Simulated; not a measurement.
`C=[C]([AlH2])[SiH2]O`, charge 0, multiplicity 1.

Question: Give a relaxed structure at PBE0-D4/def2-TZVP. (Best estimate.)

Answer: The calculation gave: 
Z-matrix (Å, degrees):
```
Si
O 1 1.654
C 1 1.847 2 106.0
H 1 1.493 2 111.5 3 -120.4
H 1 1.493 2 109.3 3 120.3
H 2 0.957 1 117.8 3 -160.8
Al 3 1.947 1 123.3 2 52.1
C 3 1.342 1 119.6 2 -126.6
H 7 1.586 3 122.0 1 11.2
H 7 1.589 3 116.6 1 -170.7
H 8 1.092 3 122.9 1 -0.4
H 8 1.091 3 122.6 1 179.4
```
This is one stationary point; other conformers may exist.

Wall times of runs on this molecule (12 atoms): PBE0-D4/def2-TZVP relaxation, 2.8 min; PBE0-D4/def2-TZVP vibrational analysis, 2.9 min. They ran on 4 threads (processor not recorded). The program was a development build.
